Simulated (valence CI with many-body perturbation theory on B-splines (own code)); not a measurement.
Results of a calculation; reference values are marked as such.
# Energy levels of Cn98+

Level of theory: valence CI with perturbative core correlation (CI+MBPT): four valence electrons over a frozen Dirac-Fock core [Ne], radial functions for each j: 11 s, 11 p, 10 d, 8 f, 5 g, 2 h, with the one-electron correlation potential Σ1, the two-electron term Σ2, the three-electron term Σ3, Breit, model QED; selected CI, second order for the rest, scaled by the run's own slope (own B-spline code, finite nucleus).

No measured spectrum was set against this ion. As an estimate, large intervals hold to a few tenths of a per cent, small ones and those within an open d or f shell to about a per cent. Among the levels kept, up to 890 cm⁻¹ of a level comes from second order outside the variational space, and about a tenth of that is noise between levels of different J, which matters for small intervals. The start configuration was taken from a lighter ion of the sequence.

Levels 136 to 180 of 187, with energies above the lowest level, (3s^2 3p1/2^2) J=0. "Leading %" is the weight of the configuration and term that name the level; weights of strongly mixed levels are sums over their largest components and can fall short. In the jj column 3d3/2^4 stands for four electrons in 3d with j = 3/2.

```
No.  Configuration  Term  J  E (eV)  Leading %  Second component      g                  Leading jj
136        3s3p²3d    ³D  1    9759         61   15 % 3s3p²3d ⁵F  0.592     3s 3p3/2^2 3d3/2 (96 %)
137        3s3p²3d    ³F  3    9780         32   29 % 3s3p²3d ¹F  0.978    3s 3p3/2^2 3d3/2 (100 %)
138        3s3p²3d    ³D  2    9781         47   26 % 3s3p²3d ¹D  1.075     3s 3p3/2^2 3d3/2 (98 %)
139        3s3p²3d    ³P  0    9785         78   10 % 3s3p²3d ¹S            3s 3p3/2^2 3d3/2 (99 %)
140        3s3p²3d    ³D  1    9802         36   18 % 3s3p²3d ³P  1.052     3s 3p3/2^2 3d3/2 (82 %)
141        3s3p²3d    ³F  2    9811         24       19 % 3p⁴ ¹D  1.036     3s 3p3/2^2 3d3/2 (72 %)
142          3p³3d   ³F°  2   10021         37    18 % 3p³3d ³D°  0.999  3p1/2 3p3/2^2 3d3/2 (80 %)
143          3p³3d   ⁵D°  1   10030         39    36 % 3p³3d ³D°  1.015  3p1/2 3p3/2^2 3d3/2 (88 %)
144          3p³3d   ⁵D°  0   10038         47    21 % 3p³3d ³P°         3p1/2 3p3/2^2 3d3/2 (86 %)
145          3p³3d   ³F°  3   10046         32    30 % 3p³3d ³G°  1.020  3p1/2 3p3/2^2 3d3/2 (93 %)
146          3p³3d   ³G°  4   10046         42    33 % 3p³3d ¹G°  1.029  3p1/2 3p3/2^2 3d3/2 (83 %)
147          3p³3d   ⁵D°  2   10071         18  13 % 3s3p3d² ⁵F°  1.159     3s 3p3/2 3d3/2^2 (50 %)
148        3s3p3d²   ⁵D°  1   10072         26  14 % 3s3p3d² ⁵F°  1.133     3s 3p3/2 3d3/2^2 (68 %)
149          3p³3d   ³D°  3   10081         13  12 % 3s3p3d² ⁵F°  1.129     3s 3p3/2 3d3/2^2 (54 %)
150          3p³3d   ³F°  2   10083         61    16 % 3p³3d ¹D°  0.779  3p1/2 3p3/2^2 3d3/2 (87 %)
151        3s3p3d²   ⁵D°  0   10098         62  21 % 3s3p3d² ³P°            3s 3p3/2 3d3/2^2 (86 %)
152        3s3p3d²   ⁵G°  3   10110         14  10 % 3s3p3d² ³G°  1.031     3s 3p3/2 3d3/2^2 (68 %)
153        3s3p3d²   ³F°  4   10116         24  23 % 3s3p3d² ³G°  1.110     3s 3p3/2 3d3/2^2 (83 %)
154          3p³3d   ³P°  1   10118         15    14 % 3p³3d ³S°  1.046  3p1/2 3p3/2^2 3d3/2 (64 %)
155        3s3p3d²   ⁵F°  2   10121         14    11 % 3p³3d ³D°  1.164     3s 3p3/2 3d3/2^2 (65 %)
156          3p³3d   ³D°  1   10136         17    16 % 3p³3d ³P°  1.103  3p1/2 3p3/2^2 3d3/2 (67 %)
157        3s3p3d²   ³P°  2   10162         25  13 % 3s3p3d² ⁵P°  1.390     3s 3p3/2 3d3/2^2 (69 %)
158        3s3p3d²   ³F°  2   10180         33  14 % 3s3p3d² ¹D°  0.901     3s 3p3/2 3d3/2^2 (82 %)
159        3s3p3d²   ³D°  1   10180         23  10 % 3s3p3d² ¹P°  0.820     3s 3p3/2 3d3/2^2 (76 %)
160        3s3p3d²   ³G°  3   10188         29  12 % 3s3p3d² ¹F°  0.983     3s 3p3/2 3d3/2^2 (72 %)
161        3s3p²3d    ⁵F  5   10204         65   35 % 3s3p²3d ³G  1.296    3s 3p3/2^2 3d5/2 (100 %)
162        3s3p²3d    ³F  4   10210         50   37 % 3s3p²3d ⁵D  1.304    3s 3p3/2^2 3d5/2 (100 %)
163        3s3p3d²   ³P°  1   10236         19  16 % 3s3p3d² ¹P°  1.049     3s 3p3/2 3d3/2^2 (75 %)
164        3s3p²3d    ³P  0   10252         71   23 % 3s3p²3d ¹S            3s 3p3/2^2 3d5/2 (99 %)
165        3s3p²3d    ³P  1   10262         45   18 % 3s3p²3d ³S  1.463     3s 3p3/2^2 3d5/2 (99 %)
166        3s3p²3d    ³D  3   10264         41   19 % 3s3p²3d ¹F  1.226    3s 3p3/2^2 3d5/2 (100 %)
167        3s3p²3d    ³P  2   10291         35   28 % 3s3p²3d ³D  1.317     3s 3p3/2^2 3d5/2 (99 %)
168        3s3p²3d    ³D  3   10292         73    6 % 3s3p²3d ³F  1.276    3s 3p3/2^2 3d5/2 (100 %)
169        3s3p²3d    ³F  4   10300         60   17 % 3s3p²3d ¹G  1.157    3s 3p3/2^2 3d5/2 (100 %)
170        3s3p²3d    ³D  3   10313         50   17 % 3s3p²3d ¹F  1.244    3s 3p3/2^2 3d5/2 (100 %)
171        3s²3p4p    ³P  1   10317         50   30 % 3s²3p4p ³S  1.490    3s^2 3p1/2 4p3/2 (100 %)
172        3s²3p4p    ³D  2   10318         50   32 % 3s²3p4p ¹D  1.139     3s^2 3p1/2 4p3/2 (99 %)
173        3s3p²3d    ¹D  2   10319         44   29 % 3s3p²3d ³D  1.056     3s 3p3/2^2 3d5/2 (99 %)
174        3s3p²3d    ¹P  1   10338         36   28 % 3s3p²3d ³P  1.019     3s 3p3/2^2 3d5/2 (99 %)
175        3s3p²3d    ¹D  2   10357         32   26 % 3s3p²3d ³P  1.107     3s 3p3/2^2 3d5/2 (99 %)
176         3p²3d²    ³F  2   10392         23    23 % 3p²3d² ⁵G  0.789  3p1/2 3p3/2 3d3/2^2 (95 %)
177         3p²3d²    ⁵F  1   10402         50    35 % 3p²3d² ³D  0.319  3p1/2 3p3/2 3d3/2^2 (98 %)
178         3p²3d²    ³G  3   10409         34    26 % 3p²3d² ⁵G  0.898  3p1/2 3p3/2 3d3/2^2 (99 %)
179         3p²3d²    ³H  4   10412         38    18 % 3p²3d² ¹G  0.951  3p1/2 3p3/2 3d3/2^2 (99 %)
180         3p²3d²    ³D  2   10462         10     8 % 3p²3d² ⁵D  1.052  3p1/2 3p3/2 3d3/2^2 (77 %)
```

Where two levels of one J and parity lie close, their mixing, g and order are uncertain.

The calculation behind this took 2.2 min on one thread of Arm Neoverse V2. The host was shared with other jobs.
